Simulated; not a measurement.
The numbers below are computed, except where a source is named.
Kinetic energies: the exact non-interacting value of the Kohn-Sham orbitals and orbital-free approximations, as 100 (|E| - |E exact|)/|E exact|, negative where the magnitude is too small. Species: Hs2+ [Rn] 5f14 6d5 7s1; Po+ [Hg] 6p3; As [Ar] 3d10 4s2 4p3; Au+ [Xe] 4f14 5d10; Ag [Kr] 4d10 5s1. Level of theory: non-relativistic Kohn-Sham, PBE, spin-polarised, spherical densities, point nucleus (a radial shooting solver on a logarithmic mesh with Libxc functionals). Every spin shell is full or empty, so the densities are truly spherical. Functionals are evaluated on that one density, not self-consistently.

| functional | Hs2+ | Po+ | As | Au+ | Ag |
|---|---|---|---|---|---|
| exact (hartree) | 37552.0 | 20675.3 | 2234.14 | 17864.5 | 5197.38 |
| Thomas-Fermi | -4.18 | -4.53 | -6.09 | -4.65 | -5.39 |
| TF + vW | +27.81 | +30.29 | +41.67 | +30.91 | +37.02 |
| TF + vW/5 | +2.22 | +2.43 | +3.47 | +2.47 | +3.10 |
| LC94 | +0.04 | +0.03 | -0.02 | +0.01 | +0.08 |
| APBEK | +0.06 | +0.06 | +0.07 | +0.04 | +0.13 |
| revAPBEK | +0.17 | +0.19 | +0.29 | +0.17 | +0.32 |
| LKT | +14.23 | +15.63 | +22.52 | +15.98 | +19.65 |
| PG1 | +11.06 | +12.18 | +17.81 | +12.46 | +15.45 |

Timing: 5 timed runs behind this took 0.14 to 0.26 s of wall time each (median 0.2 s), on one thread (processor not recorded).
